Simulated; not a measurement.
Db+, configuration [Rn] 5f14 6d2 7s2. Calculated with a radial shooting solver on a logarithmic mesh with Libxc functionals: Dirac Kohn-Sham, PW91, spin-unpolarised, spherical densities, finite nucleus; open shells fill j = l - 1/2 first; Fermi nuclear charge, rms radius 5.96 fm (estimated from 0.836 A^(1/3) + 0.57 fm). Some entries of the table are withheld. Estimate them.

| orbital | occ. | eigenvalue (hartree) | r(max) (bohr) |
|---|---|---|---|
| 1s1/2 | 2 | -5920.079 | 0.006218 |
| 2s1/2 | 2 | -1166.651 | 0.03911 |
| 2p1/2 | 2 | -1132.876 | (1) |
| 2p3/2 | 4 | -854.5722 | (2) |
| 3s1/2 | 2 | -306.7160 | 0.1115 |
| 3p1/2 | 2 | -290.6135 | 0.1021 |
| 3p3/2 | 4 | -224.3282 | 0.1232 |
| 3d3/2 | 4 | (3) | (4) |
| 3d5/2 | 6 | (5) | (6) |
| 4s1/2 | 2 | -84.28507 | 0.2470 |
| 4p1/2 | 2 | -76.60970 | (7) |
| 4p3/2 | 4 | -58.22662 | (8) |
| 4d3/2 | 4 | -46.18741 | 0.2671 |
| 4d5/2 | 6 | -43.02995 | 0.2777 |
| 4f5/2 | 6 | -27.17379 | 0.2295 |
| 4f7/2 | 8 | -26.27212 | 0.2340 |
| 5s1/2 | 2 | -20.41200 | 0.4976 |
| 5p1/2 | 2 | -17.12624 | 0.5050 |
| 5p3/2 | 4 | -12.15579 | 0.5814 |
| 5d3/2 | 4 | -7.35806 | 0.6088 |
| 5d5/2 | 6 | -6.63395 | 0.6319 |
| 6s1/2 | 2 | -3.36085 | 1.025 |
| 6p1/2 | 2 | -2.31637 | 1.096 |
| 6p3/2 | 4 | -1.48163 | 1.309 |
| 5f5/2 | 6 | -1.22072 | 0.7159 |
| 5f7/2 | 8 | -1.09817 | 0.7310 |
| 7s1/2 | 2 | -0.48704 | 2.555 |
| 6d3/2 | 2 | -0.41397 | 1.731 |
| 6d5/2 | 0 | -0.36538 | 1.848 |

Answer. 
(1) 2p1/2 r(max) (bohr): 0.02654
(2) 2p3/2 r(max) (bohr): 0.03734
(3) 3d3/2 eigenvalue (hartree): -199.0590
(4) 3d3/2 r(max) (bohr): 0.09369
(5) 3d5/2 eigenvalue (hartree): -186.8590
(6) 3d5/2 r(max) (bohr): 0.09903
(7) 4p1/2 r(max) (bohr): 0.2417
(8) 4p3/2 r(max) (bohr): 0.2809

Cost: the run behind this took 0.22 s of wall time on one thread (processor not recorded).
